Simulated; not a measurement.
Trial structure: Hydrogen telluride (intended: SMILES [TeH2]), every atom displaced at random, sigma 0.40 A.

```xyz
3

Te     0.0869     0.8150    -0.4163
H     -1.3656    -0.8181     0.4954
H      1.2786     0.0031    -0.0791
```
Charge 0, spin multiplicity 1.

Problem. Does this structure survive relaxation with PBE-D3(BJ)/def2-TZVP with def2 ECPs, restricted as run, and what comes out?

Solution. After 7 energy evaluations the energy has fallen by 45.8 kcal/mol and the intended bonds are there. Against the start: Newly counted as bonds: Te1–H2 (2.37 → 1.67 Å). The end point (C2v): minimum.

Final geometry:
```xyz
3

Te    -0.2013     0.6867    -0.3341
H     -1.0373    -0.5841     0.3575
H      1.2385    -0.1025    -0.0234
```

Bonds are judged by distance (1.2 times the sum of covalent radii, 1.32 for bridging hydrogen, 1.5 where pieces are held stiffly; atoms across a flat four-ring of two O, N, S or halogen bridges, and doubly bridged s-block atoms, are not joined).
